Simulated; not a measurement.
Reaction (ligand exchange at the Si–C bond): `CC(=N)C[SiH3]` + CH₃OH → `CO[SiH3]` + `CC(C)=N`

Isolated molecules relaxed with PBE0-D4/def2-TZVP; ΔE leaves out vibrations. CCSD(T)/CBS is the MP2 limit (def2-TZVPP, def2-QZVPP) plus CCSD(T) − MP2 in def2-TZVPP, frozen cores. This one scheme is used for every species. Functionals use def2-TZVPP. One conformer a species, not always the lowest.

`CC(=N)C[SiH3]`:

```xyz
14

C     1.107   -1.265   -0.486
C    -0.304   -0.838   -0.198
N    -1.190   -1.561    0.350
C    -0.654    0.566   -0.582
Si   -0.264    1.790    0.801
H     1.314   -2.258   -0.084
H     1.823   -0.555   -0.062
H     1.279   -1.281   -1.567
H    -0.814   -2.480    0.581
H    -1.727    0.632   -0.779
H    -0.111    0.881   -1.478
H    -1.103    1.506    1.990
H     1.170    1.690    1.187
H    -0.526    3.175    0.327
```

CH₃OH:

```xyz
6

C     0.006    0.077   -0.348
O    -0.266    0.276    1.021
H    -0.364    0.956   -0.878
H    -0.506   -0.805   -0.752
H     1.080   -0.016   -0.552
H     0.050   -0.488    1.508
```

`CO[SiH3]`:

Cartesian coordinates in Å:
```
C 0.026 1.253 0.531
O -0.435 0.429 -0.513
Si -0.083 -1.173 -0.590
H -0.343 0.912 1.506
H -0.344 2.265 0.358
H 1.121 1.285 0.565
H -0.741 -1.690 -1.811
H -0.592 -1.887 0.616
H 1.390 -1.392 -0.662
```

`CC(C)=N`:

Z-matrix (Å, degrees):
```
C
C 1 1.502
H 1 1.091 2 111.6
H 1 1.094 2 110.5 3 121.2
H 1 1.094 2 110.4 3 -121.1
C 2 1.497 1 115.9 3 -179.5
N 2 1.268 1 125.1 3 0.5
H 6 1.094 2 110.6 1 -58.5
H 6 1.088 2 110.2 1 -179.6
H 6 1.094 2 110.5 1 59.5
H 7 1.021 2 110.6 1 -0.0
```

CCSD(T)/CBS gives -0.94 eV.

(1) Another level gave -0.95 eV. Which?
A. r2SCAN/def2-TZVPP
B. PBE-D4/def2-TZVPP
C. PBE0/def2-TZVPP
D. B2PLYP/def2-TZVPP

Largest T1 diagnostic among the species: 0.012.

Results:

(1) A. r2SCAN -0.95, PBE-D4 -0.82, B2PLYP -1.01, PBE0 -0.89 eV.

The D4 term adds +0.06 eV with B3LYP and +0.03 eV with PBE0; it sums over pairs of atoms, weighted by their polarisabilities, and B3LYP, whose exchange is more repulsive, gets the larger term. In def2-TZVPP, CCSD(T) changes the Hartree–Fock value by +0.22 eV (the triples alone add +0.03 eV) and MP2 changes it by +0.21 eV.

B3LYP here is the variant with VWN-RPA as its local correlation; programs differ in this.

CCSD(T)/CBS has its own doubt, a few kJ/mol and more with outer-core shells, so smaller differences from it don't rank the levels.

Wall times of runs on species here (6 to 14 atoms): PBE-D4/def2-TZVPP single point (4 runs), 1.4 to 7 s each on 2 to 4 threads; PBE0-D4/def2-TZVPP single point (4 runs), 1.2 to 7 s each on 2 to 4 threads; PBE0-D4/def2-TZVP relaxation (4 runs), 6 to 47 s each on 2 to 4 threads; PBE0-D4/def2-TZVP vibrational analysis (3 runs), 29 s to 4.8 min each on 2 threads; CCSD(T)/def2-QZVPP single point, 87 s on 2 threads; CCSD(T)/def2-TZVPP single point (4 runs), 6.5 s to 5.3 min each on 2 to 4 threads. They ran on Arm Neoverse V1 or Intel Xeon at 2.5 GHz (where recorded). Some hosts were shared with other jobs. The program was a development build.
